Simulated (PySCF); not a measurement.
Cost against size for one kind of job: GIAO PBE0/pcSseg-1 NMR shielding, non-relativistic, gas phase (PySCF); work: shieldings, ring-centre shieldings, charges and field gradients. Hardware: an Arm Neoverse N1 with one thread, shared host. The host was shared with other jobs, so the times are rough. Peak memory is the resident size of the whole Python process, interpreter and libraries included.

```
                 species (SMILES)  atoms  electrons  basis functions  SCF cycles  wall time  peak memory
             C=CC[C@H]1CC[SiH2]C1     22         70              213          14       82 s     0.87 GiB
C#C[C@@]1(Cl)C([SiH2]F)=C[C@@H]1C     18         90              224          15       94 s      1.1 GiB
          C#C[Si@]1(F)CCC=C(Cl)C1     18         90              224          14          ?            ?
             FCc1cccc([SiH3])c1Cl     18         90              224          14          ?            ?
  C=C(C)[C@@]1([O][GeH3])C[SiH2]1     20         96              227          13    1.8 min     0.96 GiB
      C#C[Si@@H]1C=C(COC)[SiH2]O1     20         90              234          15       92 s      1.1 GiB
```

Estimate the withheld figures.

`C#C[Si@]1(F)CCC=C(Cl)C1`: 86 s, 1.1 GiB; `FCc1cccc([SiH3])c1Cl`: 85 s, 1.1 GiB.
